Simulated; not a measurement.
Values are calculated unless marked as measured or tabulated.
Exchange energies: the exact (Fock) value of the Kohn-Sham orbitals and density-functional approximations, in hartree. Species: Rg [Rn] 5f14 6d10 7s1; Rf4+ [Rn] 5f14; No [Rn] 5f14 7s2; Au [Xe] 4f14 5d10 6s1; Rf3+ [Rn] 5f14 7s1. Code: a radial shooting solver on a logarithmic mesh with Libxc functionals. Model: non-relativistic Kohn-Sham, LDA (Slater exchange, Perdew-Wang correlation), spin-polarised, spherical densities, point nucleus. Every spin shell is full or empty, so the densities are truly spherical. Functionals are evaluated on that one density, not self-consistently.

functional        Rg      Rf4+        No        Au      Rf3+
exact       -586.797  -527.015  -511.608  -337.981  -527.187
LDA          -567.50   -509.35   -494.47   -325.23   -509.55
B88          -586.95   -527.39   -512.12   -338.36   -527.59
PBE          -584.76   -525.37   -510.16   -336.98   -525.58
PBEsol       -577.46   -518.62   -503.54   -332.04   -518.82
RPBE         -585.27   -525.88   -510.65   -337.38   -526.08
WC           -583.51   -524.19   -508.99   -336.03   -524.39
AM05         -568.33   -510.17   -495.26   -325.89   -510.36
G96          -589.48   -529.64   -514.28   -339.70   -529.84
EV93         -583.21   -524.11   -508.93   -336.40   -524.31
APBE         -587.72   -528.12   -512.86   -338.97   -528.33
TPSS         -583.76   -524.53   -509.35   -336.69   -524.73
revTPSS      -581.55   -522.46   -507.30   -335.07   -522.65
r2SCAN       -585.21   -525.83   -510.56   -337.49   -526.00
MVS          -586.82   -527.22   -511.88   -338.32   -527.38

Time and hardware: 5 timed runs behind this took 0.43 to 0.53 s of wall time each (median 0.51 s), on one thread (processor not recorded).
